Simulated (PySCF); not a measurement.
Isomers of C3H7FSi, mass 90.030 u with the commonest isotopes. The calculation used PBE0-D3(BJ)/def2-SVP geometry optimisation, gas phase in PySCF 2.14.0. One conformer each, none proved a minimum here; rigid rotors.

Question: Order these by rotational constant C, largest first.
A. `[CH2:1]=[CH:2][C@H:3]([F:4])[SiH3:5]` with C1–C2–C3–F4 -142°
B. `[F:1][SiH:2]1[CH2:3][CH2:4][CH2:5]1` with F1–Si2–C3–C4 138°, Si2–C3–C4–C5 -24°, C3–C4–C5–Si2 24°, F1–Si2–C5–C4 -138°
C. `[CH2:1]=[CH:2][CH2:3][SiH2:4][F:5]` with C1–C2–C3–Si4 -90°, C2–C3–Si4–F5 -174°
D. `[F:1][C@H:2]1[CH2:3][CH2:4][SiH2:5]1` with F1–C2–C3–C4 152°, C2–C3–C4–Si5 -27°, C3–C4–Si5–C2 21°, F1–C2–Si5–C4 -140°

Answer: B (2544 MHz), D (2447 MHz), A (1987 MHz), C (1699 MHz).

Question: Order these by out-of-plane moment Σ m c² = (Ia + Ib − Ic)/2, largest first.
A. `[CH2:1]=[CH:2][CH2:3][SiH2:4][F:5]` with C1–C2–C3–Si4 -90°, C2–C3–Si4–F5 -174°
B. `[F:1][SiH:2]1[CH2:3][CH2:4][CH2:5]1` with F1–Si2–C3–C4 138°, Si2–C3–C4–C5 -24°, C3–C4–C5–Si2 24°, F1–Si2–C5–C4 -138°
C. `[CH2:1]=[CH:2][C@H:3]([F:4])[SiH3:5]` with C1–C2–C3–F4 -142°
D. `[F:1][C@H:2]1[CH2:3][CH2:4][SiH2:5]1` with F1–C2–C3–C4 152°, C2–C3–C4–Si5 -27°, C3–C4–Si5–C2 21°, F1–C2–Si5–C4 -140°

Answer: B (15.63 u·Å²), A (13.73 u·Å²), C (12.30 u·Å²), D (11.11 u·Å²).

Question: Order these by rotational constant A, largest first.
A. `[F:1][SiH:2]1[CH2:3][CH2:4][CH2:5]1` with F1–Si2–C3–C4 138°, Si2–C3–C4–C5 -24°, C3–C4–C5–Si2 24°, F1–Si2–C5–C4 -138°
B. `[F:1][C@H:2]1[CH2:3][CH2:4][SiH2:5]1` with F1–C2–C3–C4 152°, C2–C3–C4–Si5 -27°, C3–C4–Si5–C2 21°, F1–C2–Si5–C4 -140°
C. `[CH2:1]=[CH:2][CH2:3][SiH2:4][F:5]` with C1–C2–C3–Si4 -90°, C2–C3–Si4–F5 -174°
D. `[CH2:1]=[CH:2][C@H:3]([F:4])[SiH3:5]` with C1–C2–C3–F4 -142°

Answer: C (12459 MHz), A (7931 MHz), B (6214 MHz), D (5132 MHz).

| SMILES | point group | Ia (u·Å²) | Ib (u·Å²) | Ic (u·Å²) | κ | μa (D) | μb (D) | μc (D) |
| --- | --- | --- | --- | --- | --- | --- | --- | --- |
| F[SiH]1CCC1 | Cs | 63.72 | 166.15 | 198.62 | -0.82 | 1.70 | 0.00 | 0.21 |
| F[C@H]1CC[SiH2]1 | C1 | 81.33 | 147.43 | 206.55 | -0.48 | 1.57 | 0.60 | 0.60 |
| C=CC[SiH2]F | C1 | 40.56 | 284.41 | 297.52 | -0.99 | 1.50 | 0.09 | 0.23 |
| C=C[C@H](F)[SiH3] | C1 | 98.48 | 180.43 | 254.30 | -0.48 | 0.67 | 1.36 | 0.42 |

Run times: 4 timed runs behind this (PBE0-D3(BJ)/def2-SVP geometry optimisation; inputs of 12 atoms) needed 31 to 73 s of wall time each, on one thread of Arm Neoverse V1 (where recorded). Some hosts were shared with other jobs, which can slow a run.
